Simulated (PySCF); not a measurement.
Calculation: PBE-D3(BJ)/def2-TZVP // B3LYP-D3(BJ)/def2-SVP in PySCF 2.14.0. Isolated molecules, 0 K electronic values unless said otherwise. Excitations are Tamm–Dancoff values on a coarser integration grid. The basis has no diffuse functions, so Rydberg states are missing or too high.

Reference species (SMILES): `CC1=C(C)[Si](C)(C)C=C1` (neutral, multiplicity 1).

```json
{
 "HOMO–LUMO gap": "3.22 eV",
 "dipole_moment": "0.41 D",
 "T1 excitation (TDA)": "2.64 eV"
}
```

After one change: the HOMO–LUMO gap falls by 0.10 eV; the dipole moment goes up by 0.73 D; the T1 excitation (TDA) falls by 0.06 eV.

**Question.** Name the change that produced these shifts. The new species is one of these.
A. `CC1=C[Si](C)(C)C(C)=C1`
B. `CC1=C[Si](C)(C)C=C1C`
C. `CC1=CC(C)=C(C)[Si@@H]1C`
D. `CC1=C(C)C(C)=C(C)[SiH2]1`

**Answer.** D, `CC1=C(C)C(C)=C(C)[SiH2]1`
